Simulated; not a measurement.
Calculated with an electronic-structure code (gas phase, PBE0-D4/def2-TZVP geometries, no zero-point term in ΔE). CCSD(T)/CBS is the MP2 limit (def2-TZVPP, def2-QZVPP) plus CCSD(T) − MP2 in def2-TZVPP, frozen cores. This one scheme is used for every species. Functionals use def2-TZVPP. def2 core potentials past Kr. For In, Se outer-core shells are correlated without core-valence functions, which leaves a few kJ/mol of doubt a bond. Scalar relativity is left out up to krypton. One conformer a species, not always the lowest.

`O=C[SeH]` + `[CH3][In]([NH2])[Cl]` → `[CH3][In]([Cl])[SeH]` + `NC=O`  (formal exchange of groups at the Se–C bond)

```csv
species,ωB97M-V energy (Eh)
`O=C[SeH]`,-2515.94444
`[CH3][In]([NH2])[Cl]`,-746.19820
`[CH3][In]([Cl])[SeH]`,-3092.29087
`NC=O`,-169.90902
```

Q: Work out ΔE.

A: ΔE = (-3092.29087) + (-169.90902) − (-2515.94444) − (-746.19820) = -0.05725 Eh = -1.56 eV. CCSD(T)/CBS gives -1.47 eV.

Largest T1 diagnostic among the species: 0.016.

From BLYP to BHLYP (50 % exact exchange), in def2-TZVPP and without D4, ΔE moves by −0.27 eV. In def2-TZVPP, CCSD(T) changes the Hartree–Fock value by +0.35 eV (the triples alone add +0.05 eV) and MP2 changes it by +0.32 eV. At CCSD(T), def2-SVP lies −0.25 eV from the extrapolated value and def2-TZVPP +0.02 eV.

Wall times of runs on species here (5 to 9 atoms): PBE0-D4/def2-TZVPP single point (4 runs), 0.3 to 4 s each; PBE0-D4/def2-TZVP vibrational analysis (4 runs), 7 s to 2.4 min each. They ran on 2 to 4 threads of various AMD EPYC and Arm Neoverse processors (where recorded). Some hosts were shared, and the program was a development build.
